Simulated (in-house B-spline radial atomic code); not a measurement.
Successive ionisation energies of protactinium; each step leads to the configuration of the next row (after the last: [Ar] 3d2). Dirac energy differences include first-order Breit, QED and recoil terms. NIST's values go from ground level to ground level; the uncertainty of those that are theory runs from under 0.1 % in few-electron ions to several per cent in heavy many-electron ones. Computed with a B-spline radial code for spherical atoms: Dirac-Hartree-Fock, average of the configuration, finite nuclei.

| ion | configuration | ionisation energy (eV) | tabulated value (eV) | tabulated kind | computed minus tabulated (eV) | highest orbital | largest mean radius (bohr) |
| --- | --- | --- | --- | --- | --- | --- | --- |
| Pa60+ | [Ar] 3d10 4s2 4p1 | 3961.7 | 4161 | tabulated theory | -199 | 4p3/2 | 0.30908 |
| Pa61+ | [Ar] 3d10 4s2 | 4370.1 | 4370 | tabulated theory | 0 | 4s1/2 | 0.29035 |
| Pa62+ | [Ar] 3d10 4s1 | 4453.6 | 4454 | semi-empirical | 0 | 4s1/2 | 0.28916 |
| Pa63+ | [Ar] 3d10 | ? | ? | tabulated theory | ? | ? | ? |
| Pa64+ | [Ar] 3d9 | 7422.9 | 7341 | tabulated theory | 82 | 3d5/2 | 0.15312 |
| Pa65+ | [Ar] 3d8 | ? | ? | tabulated theory | ? | ? | ? |
| Pa66+ | [Ar] 3d7 | 7767.9 | 7690 | tabulated theory | 78 | 3d5/2 | 0.1517 |
| Pa67+ | [Ar] 3d6 | 7942.7 | 7870 | tabulated theory | 73 | 3d5/2 | 0.151 |
| Pa68+ | [Ar] 3d5 | ? | ? | tabulated theory | ? | ? | ? |
| Pa69+ | [Ar] 3d4 | 8297.3 | 8410 | tabulated theory | -113 | 3d5/2 | 0.14961 |
| Pa70+ | [Ar] 3d3 | 8476.9 | 8590 | tabulated theory | -113 | 3d5/2 | 0.14892 |

Q: Fill in the row of Pa63+.

A: ionisation energy (eV): 7252.8; tabulated value (eV): 7181; computed minus tabulated (eV): 72; highest orbital: 3d5/2; largest mean radius (bohr): 0.15384.

Q: Fill in the row of Pa65+.

A: ionisation energy (eV): 7594.6; tabulated value (eV): 7510; computed minus tabulated (eV): 85; highest orbital: 3d5/2; largest mean radius (bohr): 0.15241.

Q: Fill in the row of Pa68+.

A: ionisation energy (eV): 8119.2; tabulated value (eV): 8040; computed minus tabulated (eV): 79; highest orbital: 3d5/2; largest mean radius (bohr): 0.1503.

Q: Where is the largest jump?

A: From Pa62+ to Pa63+, by a factor of 1.63 (4453.6 to 7252.8 eV); the highest orbital goes from 4s1/2 to 3d5/2.

Where a p, d or f electron is removed, the computed value is a mean over both j, so it misses the tabulated one by a part of the spin-orbit splitting; averaging over terms and missing correlation add to the gap, relatively most at low charge.

Run times: 12 timed runs behind this took 0.34 to 0.92 s of wall time each (median 0.54 s), on one thread (processor not recorded).
